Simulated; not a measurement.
Consider the redistribution: `[CH3][In]([CH3])[F]` + `C=N[SiH2]NC` → `C[NH][In]([CH3])[F]` + `C=N[SiH2]C`.

Calculated with an electronic-structure code (gas phase, PBE0-D4/def2-TZVP geometries, no zero-point term in ΔE). CCSD(T)/CBS adds triple-zeta CCSD(T) − MP2 to the extrapolated MP2 energy (def2 sets, frozen cores). Functionals use def2-TZVPP. def2 core potentials past Kr. For In outer-core shells are correlated without core-valence functions, which leaves a few kJ/mol of doubt a bond. Each species was taken in one conformer, which may not be the lowest.

```tsv
level	ΔE (kJ/mol)
r2SCAN-D4	33.9
PBE0	34.3
SCS-MP2/def2-TZVPP	35.3
CCSD/def2-TZVPP	35.6
```

Problem. What does CCSD(T)/CBS give? (Estimate.)

Solution. The program gave: +31.7 kJ/mol. The listed levels differ from it by 2.2, 2.6, 3.6, 3.9 kJ/mol.

Largest T1 diagnostic among the species: 0.014.

CCSD(T)/CBS has its own doubt, a few kJ/mol and more with outer-core shells, so smaller differences from it don't rank the levels.

Wall-clock times of runs on species here: PBE0-D4/def2-TZVP vibrational analysis (3 runs), 1.7 to 2.1 min each. They ran on 2 to 4 threads of Arm Neoverse V2 (where recorded), plus one NVIDIA H100 GPU for one of the runs. Some shared hosts and GPUs; development build.
